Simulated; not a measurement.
A set of 12 reactions (ligand exchange), with CCSD(T)/CBS values in kJ/mol:

```
                                                                                     reaction      ΔE
                                   `C[SiH2][SnH2][SH]` + H₂Se → `[SH][SnH2][SeH]` + `C[SiH3]`   -52.0
                             `C[SiH2][SnH2][SH]` + `O[AsH2]` → `C[SiH2][AsH]O` + `[SH][SnH3]`     7.9
             `CN(C)[SiH](C)C` + `Cl[SiH2][NH][GeH3]` → `C[SiH](C)[N]([GeH3])[SiH2]Cl` + `CNC`   -22.3
                                 `N[SiH2][CH2][GeH3]` + `C[SeH]` → `C[Se][GeH3]` + `C[SiH2]N`   -62.6
                                 `NC(F)[SiH3]` + `[OH][Sn][OH]` → `[OH][Sn][O][SiH3]` + `NCF`  -133.2
                                      `C[N](C)[GaH2]` + `O[SiH3]` → `[SiH3][O][GaH2]` + `CNC`   -24.7
                    `C=C[SiH2][S][GeH3]` + `[AlH2][SH]` → `C=C[SiH2][S][AlH2]` + `[SH][GeH3]`     4.0
                                        `[SiH3][SiH2]BS` + `BNC` → `BN(C)[SiH2][SiH3]` + `BS`   -37.7
`[SiH3][S][SnH3]` + `[OH][In]([SH])[O][SiH3]` → `[SiH3][O][In]([SH])[O][SiH3]` + `[SH][SnH3]`   -36.0
                                                          `CBBOC` + `BNC` → `BN(C)BC` + `BOC`  -127.7
                      `[SiH3][SnH2][SH]` + `N[SiH](N)Cl` → `N[SiH](Cl)N[SiH3]` + `[SH][SnH3]`   -20.7
                                   `[AlH2][BH]O[SiH3]` + `CCCS` → `CCC[S][AlH2]` + `BO[SiH3]`  -159.5
```

Calculated with an electronic-structure code (gas phase, PBE0-D4/def2-TZVP geometries, no zero-point term in ΔE). CCSD(T)/CBS adds triple-zeta CCSD(T) − MP2 to the extrapolated MP2 energy (def2 sets, frozen cores). This one scheme is used for every species. DFT in def2-TZVPP. B3LYP here is the variant with VWN-RPA as its local correlation; programs differ in this. Elements past krypton have def2 core potentials. For As, Ga, Ge, In, Se, Sn outer-core shells are correlated without core-valence functions, which leaves a few kJ/mol of doubt a bond. Scalar relativity is left out up to krypton. Each species was taken in one conformer, which may not be the lowest.

Question: Give the mean, mean absolute and largest difference (level minus CCSD(T)/CBS, kJ/mol) for: PBE-D4, r2SCAN-D4, B3LYP-D4, ωB97X-V, ωB97M-V, PBE, B3LYP, HF/def2-TZVPP, MP2/def2-TZVPP, CCSD(T)/def2-TZVPP, HF/def2-QZVPP, MP2/def2-QZVPP, HF/CBS(def2), MP2/CBS(def2). (Best estimate.)

Answer: the program gave:
| level | mean | mean absolute | largest |
| --- | --- | --- | --- |
| PBE-D4 | 8.3 | 9.7 | 19.5 |
| r2SCAN-D4 | 1.5 | 4.4 | 9.7 |
| B3LYP-D4 | -0.4 | 2.9 | 5.7 |
| ωB97X-V | -0.1 | 3.7 | -8.7 |
| ωB97M-V | -1.2 | 2.7 | -6.7 |
| PBE | 9.0 | 11.2 | 23.5 |
| B3LYP | 0.8 | 6.2 | 14.0 |
| HF/def2-TZVPP | -11.0 | 12.6 | -29.8 |
| MP2/def2-TZVPP | -3.5 | 3.6 | -9.0 |
| CCSD(T)/def2-TZVPP | -0.9 | 2.5 | -5.7 |
| HF/def2-QZVPP | -11.6 | 13.3 | -31.0 |
| MP2/def2-QZVPP | -3.2 | 3.6 | -10.4 |
| HF/CBS(def2) | -11.7 | 13.4 | -31.1 |
| MP2/CBS(def2) | -2.6 | 4.0 | -11.8 |

The largest T1 diagnostic in the set is 0.018, for `[OH][Sn][OH]` (customary mark 0.02).

CCSD(T)/CBS is a level of theory with its own doubt, and the functionals carry their triple-zeta basis error, so these figures describe this set and don't rank the functionals.

Wall times of runs on species here (3 to 19 atoms): PBE-D4/def2-TZVPP single point (43 runs), 0.66 to 8.5 s each on 2 to 4 threads, plus one NVIDIA H100 GPU for 4 of the runs; B3LYP-D4/def2-TZVPP single point (43 runs), 0.75 to 12 s each on 2 to 4 threads, plus one NVIDIA H100 GPU for 4 of the runs; B97M-V/def2-TZVPP single point (33 runs), 1.9 to 16 s each on 2 to 4 threads, plus one NVIDIA H100 GPU for 3 of the runs; CCSD(T)/def2-QZVPP single point (3 runs), 7.5 to 59 s each on 2 threads; PBE0-D4/def2-TZVP relaxation (43 runs), 2.9 s to 2.1 min each on 2 to 4 threads, plus one NVIDIA H100 GPU for 4 of the runs; PBE0-D4/def2-TZVP vibrational analysis (31 runs), 4.5 s to 5.4 min each on 2 to 4 threads, plus one NVIDIA H100 GPU for one of the runs. They ran on various AMD EPYC, Arm Neoverse and Intel Xeon processors (where recorded). Some hosts and some GPUs were shared, and the program was a development build.
